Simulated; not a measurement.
Xe, 54 electrons, occupied as [Kr] 4d10 5s1.5 5p6 6p0.5 (fractional occupations, a model configuration). All-electron calculation, Dirac Kohn-Sham, PBE, spin-unpolarised, spherical densities, finite nucleus; open shells fill j = l - 1/2 first; Fermi nuclear charge, rms radius 4.7859 fm. Program: a radial shooting solver on a logarithmic mesh with Libxc functionals.

Unscreened Slater integrals over Kohn-Sham orbitals (cm^-1). Large and small components are both included. Empty in this configuration: 6p3/2.

| integral | value |
|---|---|
| F0(6p1/2,6p1/2) | 20739 |
| F0(6p1/2,5p3/2) | 26770 |
| G2(6p1/2,5p3/2) | 704.24 |
| F0(6p1/2,5p1/2) | 26817 |
| G0(6p1/2,5p1/2) | 545.97 |
| F0(6p1/2,5s1/2) | 26967 |
| G1(6p1/2,5s1/2) | 848.60 |
| F0(6p1/2,6p3/2) | 20422 |
| G2(6p1/2,6p3/2) | 10932 |
| F0(5p3/2,5p3/2) | 87280 |
| F2(5p3/2,5p3/2) | 46519 |
| F0(5p3/2,5p1/2) | 89275 |
| G2(5p3/2,5p1/2) | 47373 |
| F0(5p3/2,5s1/2) | 95598 |
| G1(5p3/2,5s1/2) | 61821 |
| F0(5p3/2,6p3/2) | 25897 |
| F2(5p3/2,6p3/2) | 3368.4 |
| G0(5p3/2,6p3/2) | 541.07 |
| G2(5p3/2,6p3/2) | 680.72 |
| F0(5p1/2,5p1/2) | 91446 |
| F0(5p1/2,5s1/2) | 98378 |
| G1(5p1/2,5s1/2) | 65857 |
| F0(5p1/2,6p3/2) | 25942 |
| G2(5p1/2,6p3/2) | 682.24 |
| F0(5s1/2,5s1/2) | 107460 |
| F0(5s1/2,6p3/2) | 26083 |
| G1(5s1/2,6p3/2) | 888.36 |
| F0(6p3/2,6p3/2) | 20126 |
| F2(6p3/2,6p3/2) | 10844 |

The calculation behind this took 0.21 s of wall time on one thread of Arm Neoverse N1. The host was shared, so the time is rough.
